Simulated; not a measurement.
Ionisation of the americium ion Am+, [Rn] 5f7 7s1, to [Rn] 5f7 as the strength of local exchange is varied. Calculated with a radial shooting solver on a logarithmic mesh with Libxc functionals: scalar-relativistic Kohn-Sham, Slater X-alpha exchange (alpha = 2/3 is LDA exchange), no correlation, spin-polarised, spherical densities, finite nucleus; open shells are filled with parallel spins first (spin-orbit coupling, left out, can overturn this in heavy ions); Fermi nuclear charge, rms radius 5.9048 fm.

[
 {"alpha": "0.667", "E(Am+) (hartree)": "-30341.4159", "exchange (hartree)": "-475.6827", "IE (eV)": "11.806", "-e of the level emptied (eV)": "9.113 (7s)", "<r> of it (bohr)": "3.694"},
 {"alpha": "0.714", "E(Am+) (hartree)": "-30375.2413", "exchange (hartree)": "-509.8003", "IE (eV)": "12.088", "-e of the level emptied (eV)": "9.408 (7s)", "<r> of it (bohr)": "3.655"},
 {"alpha": "0.863", "E(Am+) (hartree)": "-30482.7374", "exchange (hartree)": "-618.4733", "IE (eV)": "13.010", "-e of the level emptied (eV)": "10.382 (7s)", "<r> of it (bohr)": "3.535"},
 {"alpha": "0.999", "E(Am+) (hartree)": "-30581.2020", "exchange (hartree)": "-718.3433", "IE (eV)": "13.885", "-e of the level emptied (eV)": "11.319 (7s)", "<r> of it (bohr)": "3.433"},
 {"alpha": "1.002", "E(Am+) (hartree)": "-30583.3777", "exchange (hartree)": "-720.5536", "IE (eV)": "13.905", "-e of the level emptied (eV)": "11.340 (7s)", "<r> of it (bohr)": "3.431"},
 {"alpha": "1.043", "E(Am+) (hartree)": "-30613.1289", "exchange (hartree)": "-750.7924", "IE (eV)": "14.175", "-e of the level emptied (eV)": "11.631 (7s)", "<r> of it (bohr)": "3.401"}
]

NIST Atomic Spectra Database: 11.7 +/- 0.4 eV (semi-empirical). The central value is not met in this range of alpha. Open shells are spherical and high-spin; term and fine-structure splittings are not resolved. Spin-orbit splitting is averaged out at the scalar-relativistic level.

Time and hardware: 12 timed runs behind this took 0.38 to 0.45 s of wall time each (median 0.41 s), on one thread (processor not recorded).
